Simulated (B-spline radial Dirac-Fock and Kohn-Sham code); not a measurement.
## Ionisation of each subshell: Rn⁶⁸⁺

System: radon as Rn⁶⁸⁺, [Ne] 3s2 3p6; nuclear rms radius 5.6915 fm (A = 222).

The run's input, task.json:

```json
{"items": [{
  "Z": 86,
  "q": 68,
  "cfg": [[1, 0, 2], [2, 0, 2], [2, 1, 6], [3, 0, 2], [3, 1, 6]],
  "A": 222,
  "rrms": 5.6915,
  "do": ["binding"]
}]}
```

Run with: `python xray_run.py task.json out`

Method: Dirac-Fock (average of configuration) total-energy differences with a finite nucleus, the Breit interaction including its frequency dependence, and self-energy and vacuum-polarisation corrections. Computed with a radial finite-basis atomic code. Electron correlation is not included. Energies are counted from the vacuum level.

All terms are in eV, carry their sign (relaxation lowers the binding energy) and add up to the binding energy; ⟨r⟩ is the mean radius of the orbital in the initial state.

```tsv
subshell	−ε (Koopmans)	relaxation	Gaunt	retardation	self-energy	vacuum polarisation	binding energy	⟨r⟩ (bohr)
1s	104706.7	-38.75	-424.01	40.83	-261.49	59.37	104082.6	0.015
2s	23649.0	-8.81	-49.80	3.60	-41.78	9.02	23561.2	0.062
2p1/2	22976.3	-11.94	-80.19	6.80	-2.64	0.82	22889.2	0.051
2p3/2	20175.3	-9.15	-51.21	11.16	-3.91	-0.26	20121.9	0.060
3s	9283.8	-1.12	-12.17	1.21	-11.16	2.36	9263.0	0.153
3p1/2	9009.2	-1.44	-19.89	2.02	-1.12	0.26	8989.0	0.143
3p3/2	8274.0	-1.09	-13.05	3.37	-1.32	-0.07	8261.8	0.157
```

For the deepest level, K (1s), the Breit terms make up -0.368 % of the binding energy, QED -0.194 % and orbital relaxation -0.037 %.

Spin-orbit splittings: 2p 2767.2 eV, 3p 727.2 eV.

Going to the tabulated ground configuration of the next ion removes an electron from M3 (3p3/2), computed at 8261.8 eV. NIST lists 8260 ± 50 eV as the ionisation energy of this species (theoretical), -1.83 eV from the computed value, within the stated uncertainty.
